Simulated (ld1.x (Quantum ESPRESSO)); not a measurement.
Building the PAW potential for In (Z = 49) (PBE, scalar-relativistic).

- Element: In
- Generator: ld1.x (Quantum ESPRESSO) 7.5
- Type: PAW
- Functional: PBE
- Relativity: scalar-relativistic
- Frozen core: [Kr]
- Valence charge: 13
- Reference configuration: 4d10 5s2 5p1
- Partial waves: 5s (bound): rcut 1.85, rcutus 2.55 bohr; 5s channel at -0.15 Ry: rcut 1.85, rcutus 2.55 bohr; 5p (bound): rc 1.20 bohr; 5p channel at 0.4 Ry: rc 1.20 bohr; 4d (bound): rcut 0.90, rcutus 1.25 bohr; 4d channel at 0.3 Ry: rcut 0.90, rcutus 1.25 bohr
- Local potential: all-electron potential smoothed inside 0.95 bohr (lloc = -2)
- Core correction: Bessel-smoothed model core inside 1.10 bohr
- Augmentation charge: BESSEL, radius 1.00 bohr

All-electron outer shells of the reference configuration (PBE, scalar-relativistic, ld1.x):

```tsv
shell	level (eV)	outermost node (bohr)	outermost maximum (bohr)
4s	-119.66	0.41	0.77
4p	-78.13	0.42	0.82
4d	-18.62	0.40	0.94
5s	-8.21	1.02	2.16
5p	-2.52	1.14	2.85
```

Does this generation succeed?

No. ld1.x (Quantum ESPRESSO) 7.5 stopped with "invmat: error in DGETRF": a PAW channel has rcut = rcutus, so it is not pseudised and its block of the matrix B = ⟨φ|χ⟩ is zero.

Time and hardware: the calculation behind this lasted 0.09 s of wall time on one thread (processor not recorded).
